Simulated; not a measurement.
A set of 12 reactions (ligand exchange), with CCSD(T)/CBS values in kJ/mol:

| reaction | ΔE |
| --- | --- |
| `B[SiH2][GeH2][SiH3]` + CH₃OH → `B[SiH2]OC` + `[SiH3][GeH3]` | -51.8 |
| `CC[N]([AlH2])[SiH3]` + `NC(O)=S` → `NC(=S)[O][AlH2]` + `CCN[SiH3]` | -5.9 |
| `FCO[SiH2]Cl` + HBr → `FCO[SiH2]Br` + HCl | 2.3 |
| `[CH3][In]([CH3])[SiH3]` + NH₃ → `[CH3][In]([CH3])[NH2]` + SiH₄ | 4.5 |
| `C=[C]([GaH2])[SnH3]` + H₂S → `[SH][SnH3]` + `C=[CH][GaH2]` | -69.0 |
| `[OH][GaH][CH2]S` + NH₃ → `[NH2][GaH][CH2]S` + H₂O | 15.9 |
| `[SiH3]BS` + `BS` → `BSBS` + SiH₄ | -66.5 |
| `NB[SiH](F)Cl` + H–F → `NBF` + `F[SiH2]Cl` | -141.4 |
| `[BH2][SnH2][AlH][CH3]` + `C=CNC` → `BN(C)C=C` + `[CH3][AlH][SnH3]` | -164.4 |
| `C[Si]1(C)CO1` + H₂Se → `C[Si]1([SeH])CO1` + CH₄ | -73.8 |
| `CC[N]([AlH2])[SiH3]` + HI → `[SiH3]I` + `CC[NH][AlH2]` | -37.2 |
| `C[SiH](F)BN` + H–F → `NBF` + `C[SiH2]F` | -149.3 |

Calculated with an electronic-structure code (gas phase, PBE0-D4/def2-TZVP geometries, no zero-point term in ΔE). CCSD(T)/CBS is the MP2 limit (def2-TZVPP, def2-QZVPP) plus CCSD(T) − MP2 in def2-TZVPP, frozen cores. This one scheme is used for every species. Functionals use def2-TZVPP. B3LYP here is the variant with VWN-RPA as its local correlation; programs differ in this. def2 core potentials past Kr. For Br, Ga, Ge, I, In, Se, Sn outer-core shells are correlated without core-valence functions, which leaves a few kJ/mol of doubt a bond. Scalar relativity is left out up to krypton. One conformer a species, not always the lowest.

(1) Give the mean, mean absolute and largest difference (level minus CCSD(T)/CBS, kJ/mol) for: PBE-D4, PBE0-D4, ωB97X-V, ωB97M-V, PBE, PBE0, B3LYP, HF/def2-TZVPP, MP2/def2-TZVPP, CCSD/def2-TZVPP, HF/def2-QZVPP, MP2/def2-QZVPP, HF/CBS(def2), CCSD/CBS(def2). (Estimate.)

The largest T1 diagnostic in the set is 0.017, for `NC(=S)[O][AlH2]` (customary mark 0.02).

CCSD(T)/CBS is a level of theory with its own doubt, and the functionals carry their triple-zeta basis error, so these figures describe this set and don't rank the functionals.

## Answers

(1) The calculation gave: 
```
          level   mean  mean absolute  largest
         PBE-D4    5.9            7.4     18.8
        PBE0-D4    3.6            5.5     16.6
        ωB97X-V   -0.5            3.8     -6.7
        ωB97M-V   -1.0            4.6     -9.4
            PBE    4.0            7.3     15.2
           PBE0    1.8            5.7     15.5
          B3LYP   -3.7            8.2    -16.2
  HF/def2-TZVPP  -12.0           15.4    -39.3
 MP2/def2-TZVPP   -1.5            4.6     -9.7
CCSD/def2-TZVPP   -0.2            4.0     -8.3
  HF/def2-QZVPP  -12.5           16.1    -40.1
 MP2/def2-QZVPP   -2.4            3.5    -10.3
   HF/CBS(def2)  -12.6           16.2    -40.2
 CCSD/CBS(def2)   -1.4            2.3     -4.6
```

Wall times of runs on species here (2 to 15 atoms): PBE-D4/def2-TZVPP single point (43 runs), 0.2 to 14 s each on 2 to 4 threads; wB97X-V/def2-TZVPP single point (43 runs), 0.4 to 32 s each on 2 to 4 threads; wB97M-V/def2-TZVPP single point (43 runs), 0.55 to 37 s each on 2 to 4 threads; CCSD(T)/def2-QZVPP single point (14 runs), 0.75 s to 2.8 min each on 2 threads, plus one NVIDIA H100 GPU for one of the runs; MP2/def2-QZVPP single point (29 runs), 4.4 to 67 s each on 2 to 4 threads, plus one NVIDIA H100 GPU for one of the runs; PBE0-D4/def2-TZVP vibrational analysis (40 runs), 0.8 s to 5.6 min each on 2 to 4 threads, plus one NVIDIA H100 GPU for one of the runs. They ran on various AMD EPYC, Arm Neoverse and Intel Xeon processors (where recorded). Some hosts and some GPUs were shared with other jobs. The program was a development build.
